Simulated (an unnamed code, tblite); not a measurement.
Series W(NH)2X2: vertical triplet (eV) at several levels, gas phase, relaxed structures; the unnamed code, xTB through tblite. Core potentials for W in the def2 sets, no spin–orbit coupling. xTB has no spin-polarisation term. Names give formal oxidation states. The structures are stationary points that may keep the symmetry of their start. Remarks come from the PBE and PBE0 runs and from stability tests at other levels; not every state was tested.

| species | state | geometry | GFN1-xTB | GFN2-xTB | PBE-D4/def2-TZVP | r2SCAN-D4/def2-TZVP | PBE0-D4/def2-TZVP | remarks |
| --- | --- | --- | --- | --- | --- | --- | --- | --- |
| W(NH)2Br2 (WBr2N2H2) | singlet | PBE-D4/def2-SVP | 3.56 | 2.83 | 3.41 | 3.41 | 3.42 | restricted SCF unstable in HF |
| W(NH)2Cl2 (WN2Cl2H2) | singlet | PBE-D4/def2-SVP | 3.93 | 2.88 | 3.66 | 3.62 | 3.60 | – |
| W(NH)2(OH)2 (WN2O2H4) | singlet | PBE-D4/def2-SVP | 4.60 | 3.67 | 4.48 | 4.45 | 4.39 | – |
| W(NH)2(OMe)2 (C2H8N2O2W) | singlet | PBE-D4/def2-SVP | 4.32 | 3.50 | 3.97 | 3.95 | 3.91 | – |
| W(NH)2(CH2SiH3)2 (C2H12N2Si2W) | singlet | r2SCAN-D4/def2-SVP | 3.63 | 2.97 | 3.62 | 3.67 | 3.77 | – |
| W(NH)2(OSiMe3)2 (C6H20N2O2Si2W) | singlet | PBE-D4/def2-SVP | 4.34 | 3.63 | 4.28 | 4.25 | 4.19 | – |

**Question.** Estimate the rows for W(NH)2F2 (WN2F2H2) (singlet, PBE-D4/def2-SVP geometry); W(NH)2(NH2)2 (WN4H6) (singlet, PBE-D4/def2-SVP geometry).

**Answer.** 
```
             species    state         geometry  GFN1-xTB  GFN2-xTB  PBE-D4/def2-TZVP  r2SCAN-D4/def2-TZVP  PBE0-D4/def2-TZVP
  W(NH)2F2 (WN2F2H2)  singlet  PBE-D4/def2-SVP      4.39      3.41              4.21                 4.12               4.03
W(NH)2(NH2)2 (WN4H6)  singlet  PBE-D4/def2-SVP      4.08      3.51              4.07                 4.10               4.13
```

Over the 8 species that have every level, the mean is 4.11 at GFN1-xTB, 3.30 at GFN2-xTB, 3.96 at PBE-D4/def2-TZVP, 3.95 at r2SCAN-D4/def2-TZVP, 3.93 at PBE0-D4/def2-TZVP.

Cost: r2SCAN-D4/def2-SVP relaxation in the unnamed code (19 atoms), 45 s on 4 threads. The hosts were shared with other jobs. The unnamed code was a development build.
